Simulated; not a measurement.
A set of 12 reactions (group exchange), with CCSD(T)/CBS values in kJ/mol:

| reaction | ΔE |
| --- | --- |
| `FCO[SiH2]F` + GeH₄ → `F[SiH2][GeH3]` + `OCF` | 96.4 |
| `N=CCO` + `[OH][AlH][Cl]` → `O[CH2][Al]([OH])[Cl]` + `C=N` | 24.6 |
| `[Au][Au]` + Cl₂ → 2 `[Cl][Au]` | -107.7 |
| `CBCSC` + `O[SiH]1C[SiH2]1` → `CB[SiH]1C[SiH2]1` + `CSCO` | 108.7 |
| `C=C=C[SeH]` + `C[O][GeH2][CH3]` → `C[O][GeH]([CH3])[SeH]` + `C=C=C` | -115.9 |
| `ClB[CH2][SnH3]` + `BS` → `SBBCl` + `[CH3][SnH3]` | 49.9 |
| `[GeH3][SeH]` + `N[SiH2]C=O` → `N[SiH2]C(=O)[SeH]` + GeH₄ | 36.5 |
| `O[Si](O)(F)O[SiH3]` + `F[CH]([AlH2])[SiH3]` → `F[CH]([SiH3])[AlH][SiH3]` + `O[Si](O)(O)F` | 95.8 |
| `O[Si](O)(F)O[SiH3]` + `BOC[SiH3]` → `[SiH3]BOC[SiH3]` + `O[Si](O)(O)F` | 129.8 |
| `CBCSC` + `CBO` → `CBCBO` + `CSC` | -6.0 |
| `OC[SiH2]S` + `FC#CF` → `OC[SiH2]F` + `FC#CS` | -186.9 |
| `C[S][Ti]([OH])([Cl])[Cl]` + CH₄ → `[CH3][Ti]([OH])([Cl])[Cl]` + CH₃SH | 128.5 |

Computed with an electronic-structure code on PBE0-D4/def2-TZVP structures; ΔE is electronic, products minus reactants. CCSD(T)/CBS is the MP2 limit (def2-TZVPP, def2-QZVPP) plus CCSD(T) − MP2 in def2-TZVPP, frozen cores. This one scheme is used for every species. Functionals use def2-TZVPP. B3LYP here is the variant with VWN-RPA as its local correlation; programs differ in this. Elements past krypton have def2 core potentials. For Au, Ge, Se, Sn, Ti outer-core shells are correlated without core-valence functions, which leaves a few kJ/mol of doubt a bond. Scalar relativity is left out up to krypton. One conformer a species, not always the lowest. Close contacts that the SMILES don't draw, and that count in the energies: H···Si 1.63 Å in `O[SiH]1C[SiH2]1`.

(1) Give the mean, mean absolute and largest difference (level minus CCSD(T)/CBS, kJ/mol) for: PBE-D4, r2SCAN-D4, B3LYP-D4, ωB97M-V, PBE, PBE0, B3LYP, MP2/def2-TZVPP, CCSD(T)/def2-TZVPP, HF/def2-QZVPP, SCS-MP2/def2-QZVPP, HF/CBS(def2), MP2/CBS(def2), CCSD/CBS(def2). (An estimate is asked.)

The largest T1 diagnostic in the set is 0.025, for `[Cl][Au]` (customary mark 0.02).

CCSD(T)/CBS is a level of theory with its own doubt, and the functionals carry their triple-zeta basis error, so these figures describe this set and don't rank the functionals.

Answers

(1) The calculation gave: 
```csv
level,mean,mean absolute,largest
PBE-D4,-7.0,15.7,-32.1
r2SCAN-D4,-3.3,6.1,-16.5
B3LYP-D4,1.3,3.7,10.1
ωB97M-V,-0.2,5.1,-22.1
PBE,-7.4,15.4,-30.5
PBE0,-4.9,8.8,-19.5
B3LYP,0.6,3.8,10.1
MP2/def2-TZVPP,5.0,7.4,24.0
CCSD(T)/def2-TZVPP,0.0,1.9,-3.5
HF/def2-QZVPP,7.1,23.8,-59.1
SCS-MP2/def2-QZVPP,5.7,7.1,20.9
HF/CBS(def2),7.2,24.0,-59.0
MP2/CBS(def2),5.0,7.4,27.5
CCSD/CBS(def2),0.4,4.9,-18.1
```

Wall-clock times of runs on species here (2 to 14 atoms): PBE-D4/def2-TZVPP single point (43 runs), 0.3 to 12 s each on 2 to 4 threads, plus one NVIDIA H100 GPU for 2 of the runs; r2SCAN-D4/def2-TZVPP single point (43 runs), 0.6 to 13 s each on 2 to 4 threads, plus one NVIDIA H100 GPU for 2 of the runs; MP2/def2-QZVPP single point (32 runs), 4.3 to 49 s each on 2 to 4 threads, plus one NVIDIA H100 GPU for 2 of the runs; PBE0-D4/def2-TZVP vibrational analysis (34 runs), 1.7 s to 3.9 min each on 2 to 4 threads. They ran on various AMD EPYC, Arm Neoverse and Intel Xeon processors (where recorded). Some hosts and some GPUs were shared with other jobs. The program was a development build.
